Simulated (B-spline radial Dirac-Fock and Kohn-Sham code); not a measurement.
# Total and shell-resolved photoionisation of Fm⁴⁺

System: Fm⁴⁺, configuration [Rn] 5f10.

Model: independent-particle photoionisation in a Dirac-Hartree-Slater potential with a Latter tail, all multipoles, thresholds from Dirac-Fock ΔSCF. Program: a radial atomic solver.

Computed thresholds (eV): K 141975.6, L1 27641.5, L2 26697.9, L3 20923.4, M1 7272.4, M2 6842.7, M3 5472.8, M4 4812.1, M5 4551.8, N1 2016.1, N2 1816.7, N3 1441.7, N4 1128.8, N5 1062.2, N6 648.6, N7 630.7, O1 514.0, O2 430.1, O3 334.4, O4 209.4, O5 194.9, O6 58.48, O7 56.24, P1 115.4, P2 86.91, P3 69.23.

```csv
photon energy (eV),total (b),K (%),L (%),M (%),N (%),O (%),P (%)
100,1.963e+07,–,–,–,–,94.5,5.5
116,1.387e+07,–,–,–,–,94.9,5.1
163,3.198e+06,–,–,–,–,89.1,10.9
1253.6,2.435e+06,–,–,–,86.0,13.4,0.6
1486.9,1.872e+06,–,–,–,86.2,13.1,0.6
2000,1.030e+06,–,–,–,85.3,14.0,0.7
2190,864000,–,–,–,85.2,14.1,0.8
2984.4,437400,–,–,–,83.9,15.2,0.9
7330,203800,–,–,74.2,20.8,4.5,0.4
13000,48610,–,–,74.1,20.5,4.8,0.6
17479.3,22900,–,–,73.9,20.5,5.0,0.6
32100,17880,–,73.5,19.5,5.4,1.4,0.2
34500,14900,–,73.7,19.4,5.4,1.4,0.2
111000,702.9,–,74.7,18.5,5.1,1.4,0.3
200000,595.8,75.1,18.6,4.6,1.3,0.3,0.1
```
